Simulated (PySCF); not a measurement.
The PySCF input:
```python
from pyscf import gto, scf, cc

mol = gto.M(
    atom='''
S     1.58430704   -0.26785357    0.12175310
C     0.08573192   -0.03360156    0.03376535
S    -1.49657898    0.30561906   -0.18982270
H    -1.91804046   -0.40263843    0.88652151
''',
    basis='def2-svp',
    charge=1,
    verbose=4,
)

mf = scf.RHF(mol)
mf.kernel()

mycc = cc.CCSD(mf)
mycc.iterative_damping = 0.8
mycc.kernel()
print('E(CCSD) = %.10f' % mycc.e_tot)
```

### Question
What is the computed total energy (CCSD/def2-SVP in PySCF)?

### Answer
-833.3310 Eh

### Question
What is the computed coupled-cluster correlation energy (without the perturbative part) (CCSD/def2-SVP)?

### Answer
-0.4317 Eh
